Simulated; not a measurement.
Program: an electronic-structure code.

The input (input.yaml):

```yaml
accuracy: low
crystal:
  lattice:
    - [7.529072, 0.0, 0.0]
    - [0.0, 7.529072, 0.0]
    - [0.0, 0.0, 7.529072]
  atoms:
    - { symbol: C, position: [0.33896351, 0.67792137, 0.64042222] }
    - { symbol: C, position: [0.54361686, 0.62214521, 0.66461481] }
    - { symbol: O, position: [0.53383158, 0.43898168, 0.72716843] }
    - { symbol: H, position: [0.65485798, 0.39267004, 0.77085785] }
    - { symbol: H, position: [0.62646098, 0.64018486, 0.5546792] }
    - { symbol: H, position: [0.63219664, 0.72907619, 0.73263259] }
    - { symbol: H, position: [0.29055074, 0.57206251, 0.54301291] }
    - { symbol: H, position: [0.24460272, 0.67809836, 0.768676] }
    - { symbol: H, position: [0.34642151, 0.80874154, 0.57722995] }
    - { symbol: C, position: [0.98033232, 0.46589846, 0.20122028] }
    - { symbol: C, position: [0.89776049, 0.65813355, 0.2551113] }
    - { symbol: O, position: [0.72321473, 0.6785311, 0.18420721] }
    - { symbol: H, position: [0.75281247, 0.66300171, 0.05341992] }
    - { symbol: H, position: [0.8862267, 0.6442388, 0.41453679] }
    - { symbol: H, position: [0.99622189, 0.77086817, 0.24380236] }
    - { symbol: H, position: [1.10325618, 0.4949942, 0.11994092] }
    - { symbol: H, position: [1.00482222, 0.37872419, 0.32764405] }
    - { symbol: H, position: [0.89273147, 0.42544762, 0.10021232] }
    - { symbol: C, position: [-0.08500852, 0.91120214, 0.75768127] }
    - { symbol: C, position: [0.02321063, 1.07012348, 0.80905247] }
    - { symbol: O, position: [-0.00178712, 1.10774218, 0.98345973] }
    - { symbol: H, position: [0.10807791, 1.13050334, 1.05282652] }
    - { symbol: H, position: [0.1536125, 1.0367524, 0.79166898] }
    - { symbol: H, position: [-0.02831314, 1.18270652, 0.7399416] }
    - { symbol: H, position: [-0.05735751, 0.80276114, 0.82439081] }
    - { symbol: H, position: [-0.23929598, 0.92491416, 0.76812269] }
    - { symbol: H, position: [-0.04743486, 0.87867995, 0.614086] }
    - { symbol: C, position: [0.5926508, 0.13871973, 0.17519291] }
    - { symbol: C, position: [0.55932134, 0.29203235, 0.29348527] }
    - { symbol: O, position: [0.34218496, 0.2844688, 0.30397673] }
    - { symbol: H, position: [0.31233717, 0.17197818, 0.34223034] }
    - { symbol: H, position: [0.6147526, 0.31473523, 0.43169266] }
    - { symbol: H, position: [0.51914095, 0.40048224, 0.20661474] }
    - { symbol: H, position: [0.56892909, 0.18503832, 0.03622518] }
    - { symbol: H, position: [0.73229298, 0.11537307, 0.15108567] }
    - { symbol: H, position: [0.53234373, 0.01449471, 0.19794128] }
basis:
  ecutwfc: 420.0
kpoints:
  mp_grid: { grid: [1, 1, 1] }
hamiltonian:
  xc: pbe
  dispersion: d3bj
scf:
  occupations: { method: fermi_dirac, width: 0.02 }
  lower_state_search: "off"
  max_iter: 84
md:
  timestep: 0.5
  n_steps: 25
  ensemble: nve
  temperature: 1500.0
  initial_velocities: maxwell_boltzmann
  seed: 350910
  temperature_schedule: [{ n_steps: 10, end_temperature: 100.0 }]
```

Run as:

```bash
$ dft run input.yaml --threads 1 --pin off --max-ram 3072MiB --backend cpu --events-out ev --progress --plain --runs-dir out
```

**Question.** What does the program answer?

**Answer.** The program refused the input.

```
Error: invalid value for `md.temperature_schedule`: only applies to ensemble: nvt_langevin, nvt_nose_hoover or npt_langevin, whose set-point it moves — drop it or switch ensemble
```

The PBE-D3(BJ) dynamics run behind this (36 atoms in its input) lasted 0.05 s of wall time on one thread of Arm Neoverse V2, with a peak memory of 0.091 GiB. The host was shared, so the time is rough. The program was a development build.
